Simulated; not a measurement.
Geometry optimisation, DFT PBEsol, scalar-relativistic, plane waves, PAW.

Input file:

```yaml
crystal:
  lattice:
    - [11.518769, 0.0, 0.0]
    - [3.83959, 6.650365, 0.0]
    - [0.0, 0.0, 20.128765]
  atoms:
    - { symbol: H, position: [0.1111111, 0.1666667, 0.0496801] }
    - { symbol: H, position: [0.4444444, 0.1666667, 0.0496801] }
    - { symbol: H, position: [0.7777778, 0.1666667, 0.0496801] }
    - { symbol: H, position: [0.1111111, 0.6666667, 0.0496801] }
    - { symbol: H, position: [0.4444444, 0.6666667, 0.0496801] }
    - { symbol: H, position: [0.7777778, 0.6666667, 0.0496801] }
    - { symbol: Si, position: [0.1111111, 0.1666667, 0.1242004] }
    - { symbol: Si, position: [0.4444444, 0.1666667, 0.1242004] }
    - { symbol: Si, position: [0.7777778, 0.1666667, 0.1242004] }
    - { symbol: Si, position: [0.1111111, 0.6666667, 0.1242004] }
    - { symbol: Si, position: [0.4444444, 0.6666667, 0.1242004] }
    - { symbol: Si, position: [0.7777778, 0.6666667, 0.1242004] }
    - { symbol: Si, position: [-0.1111111, 0.3333333, 0.1631373] }
    - { symbol: Si, position: [0.2222222, 0.3333333, 0.1631373] }
    - { symbol: Si, position: [0.5555556, 0.3333333, 0.1631373] }
    - { symbol: Si, position: [-0.1111111, 0.8333333, 0.1631373] }
    - { symbol: Si, position: [0.2222222, 0.8333333, 0.1631373] }
    - { symbol: Si, position: [0.5555556, 0.8333333, 0.1631373] }
    - { symbol: Si, position: [-0.1111111, 0.3333333, 0.2799482] }
    - { symbol: Si, position: [0.2222222, 0.3333333, 0.2799482] }
    - { symbol: Si, position: [0.5555556, 0.3333333, 0.2799482] }
    - { symbol: Si, position: [-0.1111111, 0.8333333, 0.2799482] }
    - { symbol: Si, position: [0.2222222, 0.8333333, 0.2799482] }
    - { symbol: Si, position: [0.5555556, 0.8333333, 0.2799482] }
    - { symbol: Si, position: [0.0, 0.0, 0.3188852] }
    - { symbol: Si, position: [0.3333333, 0.0, 0.3188852] }
    - { symbol: Si, position: [0.6666667, 0.0, 0.3188852] }
    - { symbol: Si, position: [0.0, 0.5, 0.3188852] }
    - { symbol: Si, position: [0.3333333, 0.5, 0.3188852] }
    - { symbol: Si, position: [0.6666667, 0.5, 0.3188852] }
    - { symbol: F, position: [0.3333333, 0.0, 0.4038382] }
    - { symbol: F, position: [0.6666667, 0.0, 0.4038382] }
    - { symbol: F, position: [0.0, 0.5, 0.4038382] }
    - { symbol: F, position: [0.3333333, 0.5, 0.4038382] }
    - { symbol: F, position: [0.6666667, 0.5, 0.4038382] }
    - { symbol: Ge, position: [0.5485505, 0.3379766, 0.4763713], spin: 1.0 }
    - { symbol: H, position: [0.6489905, 0.1274566, 0.4510597] }
    - { symbol: H, position: [0.5884374, 0.4884882, 0.4510597] }
    - { symbol: H, position: [0.4083301, 0.3977618, 0.4510597] }
    - { symbol: H, position: [0.5485505, 0.3379766, 0.5523819] }
magnetization:
  spin_polarized: true
basis:
  ecutwfc: 420.0
kpoints:
  mp_grid: { grid: [1, 2, 1] }
hamiltonian:
  xc: pbesol
  pseudopotentials: { kind: paw, paw: { folder: soft_1 } }
scf:
  occupations: { method: gaussian, width: 0.05 }
  lower_state_search: "off"
relax:
  f_tol: 0.03
  max_steps: 60
  adjacent_minimum: "off"
  constraints: [{ sites: [0, 1, 2, 3, 4, 5, 6, 7, 8, 9, 10, 11] }]
output:
  write_density: true
  write_potential: true
  elf: true
  volumetric_format: npy
```

Run as:

```bash
$ dft run input.yaml --threads 4 --pin off --max-ram 10240MiB --backend cpu --events-out ev --progress --plain --runs-dir out
```

Task: Where does it end, and by what steps?

Result: It converged. Limits of this set-up: coarse k mesh, slab without dipole correction, no dispersion correction for a molecule that may bind weakly, PAW files made for another functional. After 13 steps the energy has fallen by 4.879 eV; H39 moved furthest, 1.98 Å.

| step | energy less start (eV) | largest force component (eV/Å) | accepted |
| --- | --- | --- | --- |
| 0 | 0.0000 | 4.027 | yes |
| 1 | -2.1502 | 2.991 | yes |
| 2 | -3.7081 | 1.350 | yes |
| 3 | -4.2763 | 0.487 | yes |
| 4 | -4.4667 | 0.201 | yes |
| 5 | -4.6037 | 0.200 | yes |
| 6 | -4.7167 | 0.145 | yes |
| 7 | -4.7928 | 0.130 | yes |
| 8 | -4.8337 | 0.083 | yes |
| 9 | -4.8606 | 0.053 | yes |
| 10 | -4.8721 | 0.064 | yes |
| 11 | -4.8765 | 0.067 | yes |
| 12 | -4.8781 | 0.043 | yes |
| 13 | -4.8786 | 0.013 | yes |

```xyz
40
Lattice="11.5188 0.0000 0.0000 3.8396 6.6504 0.0000 0.0000 0.0000 20.1288" Properties=species:S:1:pos:R:3
H 1.920 1.108 1.000
H 5.759 1.108 1.000
H 9.599 1.108 1.000
H 3.840 4.434 1.000
H 7.679 4.434 1.000
H 11.519 4.434 1.000
Si 1.920 1.108 2.500
Si 5.759 1.108 2.500
Si 9.599 1.108 2.500
Si 3.840 4.434 2.500
Si 7.679 4.434 2.500
Si 11.519 4.434 2.500
Si -0.002 2.222 3.251
Si 3.839 2.218 3.250
Si 7.679 2.219 3.249
Si 1.916 5.542 3.252
Si 5.761 5.541 3.253
Si 9.599 5.542 3.251
Si -0.004 2.219 5.599
Si 3.835 2.217 5.597
Si 7.673 2.222 5.596
Si 1.921 5.546 5.600
Si 5.752 5.543 5.601
Si 9.597 5.543 5.601
Si -0.003 0.006 6.283
Si 3.833 0.001 6.348
Si 7.678 0.006 6.348
Si 1.916 3.328 6.349
Si 5.751 3.328 6.349
Si 9.593 3.325 6.350
F 3.826 -0.008 7.966
F 7.686 -0.004 7.966
F 1.919 3.315 7.967
F 5.751 3.318 7.967
F 9.591 3.305 7.967
Ge 7.559 2.295 11.471
H 7.990 0.928 10.937
H 8.483 3.384 10.922
H 6.114 2.581 11.058
H 7.649 2.285 13.003
```

Time of the run: 5.3 min on 4 threads of Arm Neoverse V1 (shared host), peak memory 3.3 GiB.
